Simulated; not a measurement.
Consider the redistribution: `NC[SiH2]O` + `OC[BH][AlH2]` → `NC[SiH2][AlH2]` + `OBCO`.

Computed with an electronic-structure code on PBE0-D4/def2-TZVP structures; ΔE is electronic, products minus reactants. CCSD(T)/CBS is the MP2 limit (def2-TZVPP, def2-QZVPP) plus CCSD(T) − MP2 in def2-TZVPP, frozen cores. Functionals use def2-TZVPP. Each species was taken in one conformer, which may not be the lowest.

```csv
level,ΔE (kcal/mol)
r2SCAN-D4,-20.8
PBE0-D4,-22.2
ωB97X-V,-20.0
PBE,-22.9
SCS-MP2/def2-TZVPP,-19.1
CCSD(T)/def2-TZVPP,-20.4
MP2/CBS(def2),-19.1
CCSD/CBS(def2),-19.2
```

**Question.** What does CCSD(T)/CBS give? (An estimate is asked.)

**Answer.** Computed: -19.8 kcal/mol. The listed levels differ from it by -1.0, -2.4, -0.2, -3.1, 0.7, -0.6, 0.7, 0.6 kcal/mol.

Largest T1 diagnostic among the species: 0.012.

In def2-TZVPP, CCSD(T) changes the Hartree–Fock value by −2.6 kcal/mol (the triples alone add −0.6 kcal/mol) and MP2 changes it by −2.0 kcal/mol.

CCSD(T)/CBS has its own doubt, a few kJ/mol and more with outer-core shells, so smaller differences from it don't rank the levels.

Wall times of runs on species here (9 to 12 atoms): PBE0-D4/def2-TZVPP single point (4 runs), 1.9 to 3.3 s each on 2 to 4 threads; PBE0-D4/def2-TZVP vibrational analysis (3 runs), 75 s to 2.5 min each on 2 threads. The processor was Arm Neoverse V2. The hosts were shared, so the times are rough. The program was a development build.
